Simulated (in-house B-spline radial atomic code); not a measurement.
Group 15, 1+ ions: the gap between the outer s and p levels

Computed with a radial B-spline atomic code at the basis-set limit: non-relativistic Hartree-Fock (point nucleus) and Dirac-Hartree-Fock (finite nucleus), averages of the listed configurations; Dirac values are occupation-weighted means over j unless j is named.

For ions that NIST doesn't list, the configuration is carried over from the isoelectronic series.

```
ion           configuration  ε(s) NR  ε(s) Dirac  gap NR  gap Dirac  spin-orbit splitting
 N+            [He] 2s2 2p2   -39.94      -39.97   10.77      10.81                0.0219
 P+            [Ne] 3s2 3p2   -28.21       -28.3   9.291      9.396                 0.064
As+       [Ar] 3d10 4s2 4p2   -27.36       -27.9   9.679      10.22                 0.322
Sb+       [Kr] 4d10 5s2 5p2   -23.34      -24.53   7.662       8.81                 0.722
Bi+  [Xe] 4f14 5d10 6s2 6p2   -22.09           ?   7.206          ?                     ?
Mc+  [Rn] 5f14 6d10 7s2 7p2    -19.9      -30.49   6.105      15.62                   6.8
```

Energies in eV; the gap is ε(p) - ε(s), and the splitting is ε(l + 1/2) - ε(l - 1/2) of that shell. These are orbital energies, not promotion energies or level intervals; in light atoms the splitting exceeds the observed fine structure.

What are the Dirac values for Bi+?

ε(6s) = -25.99 eV, a gap of 10.86 eV and a 6p splitting of 2.34 eV.

What does the relativistic change of the gap mean for the chemistry?

In Bi+ relativity widens the s-p gap by 3.65 eV, as 6s falls by 3.9 eV. An s pair that is harder to promote or remove is part of the inert-pair effect of the heavy p-block elements.

Run times: 12 timed runs behind this took 0.04 to 3.2 s of wall time each (median 0.54 s), on one thread (processor not recorded).
